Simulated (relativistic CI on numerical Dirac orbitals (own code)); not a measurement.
**Radial parameters of Rg82+**

Computed by Dirac-Coulomb-Breit CI, separate exchange-only KLI orbitals for each configuration, model QED, unscaled Slater integrals (own radial code, finite nucleus).

Slater integrals F^k, G^k are unscaled and averaged over j, outside the closed core [Ar]; ζ comes from projecting the Hamiltonian with its Breit term on Σ l·s of the shell.

- 3d10 4p: ζ(4p) = 4.997e+06 cm⁻¹; <r>(4p) = 0.2253, <r^2>(4p) = 0.05812 (bohr units).
- 3d10 4d: ζ(4d) = 542520 cm⁻¹; <r>(4d) = 0.2257, <r^2>(4d) = 0.05851 (bohr units).
- 3d10 4f: ζ(4f) = 124440 cm⁻¹; <r>(4f) = 0.2036, <r^2>(4f) = 0.04644 (bohr units).

Averages of the first 10 configurations, taken without configuration mixing, which lowers the lowest level and can move excited configurations by several eV; other configurations of the list can lie among them:

| Configuration | Parity | States | Average energy above the lowest level (eV) |
| --- | --- | --- | --- |
| 3d10 4s | even | 2 | 0.9 |
| 3d10 4p | odd | 6 | 825.3 |
| 3d10 4d | even | 10 | 1518.0 |
| 3d10 4f | odd | 14 | 1901.7 |
| 3d10 5s | even | 2 | 3185.4 |
| 3d10 5p | odd | 6 | 3581.4 |
| 3d10 5d | even | 10 | 3916.6 |
| 3d9 4s2 | even | 10 | 4050.3 |
| 3d10 5f | odd | 14 | 4095.6 |
| 3d10 5g | even | 18 | 4187.6 |

The run behind this needed 0.91 s of wall time on one thread (processor not recorded).
